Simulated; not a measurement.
Ionisation ladder of hassium, from Hs I to Hs XVII. Each ion is in the ground configuration listed by NIST, and IE = E(next ion) - E(this ion). Method: scalar-relativistic Kohn-Sham, PBE, spin-polarised, spherical densities, finite nucleus; open shells are filled with parallel spins first (spin-orbit coupling, left out, can overturn this in heavy ions); Fermi nuclear charge, rms radius 5.97 fm (estimated from 0.836 A^(1/3) + 0.57 fm); computed with a radial shooting solver on a logarithmic mesh with Libxc functionals.

[
 {"species": "Hs I", "configuration": "[Rn] 5f14 6d6 7s2", "E (hartree)": "-42525.2239", "IE, Delta-SCF (eV)": "7.953", "-e(HOMO) (eV)": "3.865", "HOMO": "6d down", "<r> HOMO (bohr)": "2.15", "IE, NIST (eV)": "7.6", "kind": "semi-emp.", "error (eV)": "+0.353"},
 {"species": "Hs II", "configuration": "[Rn] 5f14 6d5 7s2", "E (hartree)": "-42524.9317", "IE, Delta-SCF (eV)": "17.803", "-e(HOMO) (eV)": "14.176", "HOMO": "7s down", "<r> HOMO (bohr)": "2.67", "IE, NIST (eV)": "18.2", "kind": "semi-emp.", "error (eV)": "-0.397"},
 {"species": "Hs III", "configuration": "[Rn] 5f14 6d5 7s1", "E (hartree)": "-42524.2774", "IE, Delta-SCF (eV)": "29.792", "-e(HOMO) (eV)": "24.372", "HOMO": "6d up", "<r> HOMO (bohr)": "1.88", "IE, NIST (eV)": "29.3", "kind": "semi-emp.", "error (eV)": "+0.492"},
 {"species": "Hs IV", "configuration": "[Rn] 5f14 6d4 7s1", "E (hartree)": "-42523.1826", "IE, Delta-SCF (eV)": "39.065", "-e(HOMO) (eV)": "34.621", "HOMO": "7s up", "<r> HOMO (bohr)": "2.35", "IE, NIST (eV)": "37.7", "kind": "semi-emp.", "error (eV)": "+1.365"},
 {"species": "Hs V", "configuration": "[Rn] 5f14 6d4", "E (hartree)": "-42521.7470", "IE, Delta-SCF (eV)": "51.577", "-e(HOMO) (eV)": "45.521", "HOMO": "6d up", "<r> HOMO (bohr)": "1.75", "IE, NIST (eV)": "51.2", "kind": "semi-emp.", "error (eV)": "+0.377"},
 {"species": "Hs VI", "configuration": "[Rn] 5f14 6d3", "E (hartree)": "-42519.8516", "IE, Delta-SCF (eV)": "64.110", "-e(HOMO) (eV)": "57.782", "HOMO": "6d up", "<r> HOMO (bohr)": "1.69", "IE, NIST (eV)": "64.0", "kind": "semi-emp.", "error (eV)": "+0.110"},
 {"species": "Hs VII", "configuration": "[Rn] 5f14 6d2", "E (hartree)": "-42517.4955", "IE, Delta-SCF (eV)": "77.146", "-e(HOMO) (eV)": "70.589", "HOMO": "6d up", "<r> HOMO (bohr)": "1.64", "IE, NIST (eV)": "78.1", "kind": "semi-emp.", "error (eV)": "-0.954"},
 {"species": "Hs VIII", "configuration": "[Rn] 5f14 6d1", "E (hartree)": "-42514.6605", "IE, Delta-SCF (eV)": "90.608", "-e(HOMO) (eV)": "83.859", "HOMO": "6d up", "<r> HOMO (bohr)": "1.60", "IE, NIST (eV)": "91.7", "kind": "semi-emp.", "error (eV)": "-1.092"},
 {"species": "Hs IX", "configuration": "[Rn] 5f14", "E (hartree)": "-42511.3307", "IE, Delta-SCF (eV)": "159.96", "-e(HOMO) (eV)": "148.05", "HOMO": "5f", "<r> HOMO (bohr)": "0.787", "IE, NIST (eV)": "160", "kind": "theory", "error (eV)": "+0.1"},
 {"species": "Hs X", "configuration": "[Rn] 5f13", "E (hartree)": "-42505.4524", "IE, Delta-SCF (eV)": "184.27", "-e(HOMO) (eV)": "167.94", "HOMO": "6p down", "<r> HOMO (bohr)": "1.20", "IE, NIST (eV)": "174", "kind": "theory", "error (eV)": "+10.4"},
 {"species": "Hs XI", "configuration": "[Rn] 5f12", "E (hartree)": "-42498.6807", "IE, Delta-SCF (eV)": "209.35", "-e(HOMO) (eV)": "188.29", "HOMO": "6p down", "<r> HOMO (bohr)": "1.18", "IE, NIST (eV)": "206", "kind": "theory", "error (eV)": "+3.2"},
 {"species": "Hs XII", "configuration": "[Rn] 5f11", "E (hartree)": "-42490.9874", "IE, Delta-SCF (eV)": "235.15", "-e(HOMO) (eV)": "209.19", "HOMO": "6p down", "<r> HOMO (bohr)": "1.16", "IE, NIST (eV)": "227", "kind": "theory", "error (eV)": "+8.1"},
 {"species": "Hs XIII", "configuration": "[Rn] 5f10", "E (hartree)": "-42482.3459", "IE, Delta-SCF (eV)": "261.63", "-e(HOMO) (eV)": "230.62", "HOMO": "6p down", "<r> HOMO (bohr)": "1.14", "IE, NIST (eV)": "258", "kind": "theory", "error (eV)": "+3.6"},
 {"species": "Hs XIV", "configuration": "[Rn] 5f9", "E (hartree)": "-42472.7310", "IE, Delta-SCF (eV)": "288.76", "-e(HOMO) (eV)": "252.56", "HOMO": "6p down", "<r> HOMO (bohr)": "1.12", "IE, NIST (eV)": "285", "kind": "theory", "error (eV)": "+3.8"},
 {"species": "Hs XV", "configuration": "[Rn] 5f8", "E (hartree)": "-42462.1191", "IE, Delta-SCF (eV)": "316.51", "-e(HOMO) (eV)": "274.98", "HOMO": "6p down", "<r> HOMO (bohr)": "1.10", "IE, NIST (eV)": "314", "kind": "theory", "error (eV)": "+2.5"},
 {"species": "Hs XVI", "configuration": "[Rn] 5f7", "E (hartree)": "-42450.4876", "IE, Delta-SCF (eV)": "351.94", "-e(HOMO) (eV)": "297.88", "HOMO": "6p down", "<r> HOMO (bohr)": "1.08", "IE, NIST (eV)": "351", "kind": "theory", "error (eV)": "+0.9"},
 {"species": "Hs XVII", "configuration": "[Rn] 5f6", "E (hartree)": "-42437.5540", "IE, Delta-SCF (eV)": "381.37", "-e(HOMO) (eV)": "321.80", "HOMO": "6p down", "<r> HOMO (bohr)": "1.07", "IE, NIST (eV)": "371", "kind": "theory", "error (eV)": "+10.4"}
]

Reference values: NIST Atomic Spectra Database (exp. = measured, semi-emp. = semi-empirical, theory = theoretical value adopted there). The ionisation energy per charge of the ion left behind rises most, in proportion, at Hs IX ([Rn] 5f14), from 11.326 to 17.773 eV. Against the entries that are not theoretical the mean signed error is +0.8 % and the largest +4.6 %. Open shells are spherical and high-spin; term and fine-structure splittings are not resolved. Spin-orbit splitting is averaged out at the scalar-relativistic level.

Time and hardware: 18 timed runs behind this took 0.49 to 0.66 s of wall time each (median 0.55 s), on one thread (processor not recorded).
